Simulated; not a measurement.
Problem. Species: Po I. Configuration: [Xe] 4f13 5d10 6s2 6p5 (not the ground configuration). Method: scalar-relativistic Kohn-Sham, SCAN, spin-polarised, spherical densities, finite nucleus; open shells are filled with parallel spins first (spin-orbit coupling, left out, can overturn this in heavy ions); meta-GGA in the generalised Kohn-Sham scheme; Fermi nuclear charge, rms radius 5.5628 fm; computed with a radial shooting solver on a logarithmic mesh with Libxc functionals. Some entries of the table are withheld. Estimate them.

| orbital | occ. | eigenvalue (eV) | <r> (bohr) |
|---|---|---|---|
| 1s up | 1 | -93341.44 | 0.01554 |
| 1s down | 1 | -93341.43 | 0.01554 |
| 2s up | 1 | -16898.24 | 0.06536 |
| 2s down | 1 | -16898.16 | 0.06536 |
| 2p up | 3 | -14417.78 | 0.05967 |
| 2p down | 3 | -14417.70 | 0.05967 |
| 3s up | 1 | -4136.074 | 0.1686 |
| 3s down | 1 | -4135.107 | 0.1686 |
| 3p up | 3 | -3426.265 | 0.1710 |
| 3p down | 3 | -3425.202 | 0.1710 |
| 3d up | 5 | -2721.519 | 0.1552 |
| 3d down | 5 | -2720.618 | 0.1552 |
| 4s up | 1 | -986.1214 | 0.3689 |
| 4s down | 1 | -984.1935 | 0.3691 |
| 4p up | 3 | -751.6858 | 0.3935 |
| 4p down | 3 | -749.8585 | 0.3937 |
| 4d up | 5 | -486.1965 | 0.4117 |
| 4d down | 5 | -484.4088 | 0.4120 |
| 4f up | 7 | -196.6383 | 0.4225 |
| 4f down | 6 | -194.7503 | 0.4232 |
| 5s up | 1 | -185.9045 | 0.8004 |
| 5s down | 1 | -185.4627 | 0.8016 |
| 5p up | 3 | -117.8208 | 0.9041 |
| 5p down | 3 | -117.5223 | 0.9053 |
| 5d up | 5 | -40.5842 | 1.130 |
| 5d down | 5 | -40.3146 | 1.129 |
| 6s up | 1 | (1) | (2) |
| 6s down | 1 | (3) | (4) |
| 6p up | 3 | (5) | 2.612 |
| 6p down | 2 | (6) | 2.659 |

Solution. 
(1) 6s up eigenvalue (eV): -19.9813
(2) 6s up <r> (bohr): 1.995
(3) 6s down eigenvalue (eV): -19.0180
(4) 6s down <r> (bohr): 1.982
(5) 6p up eigenvalue (eV): -7.3152
(6) 6p down eigenvalue (eV): -6.4239

Cost: the calculation behind this took 0.49 s (wall time) on one thread (processor not recorded).
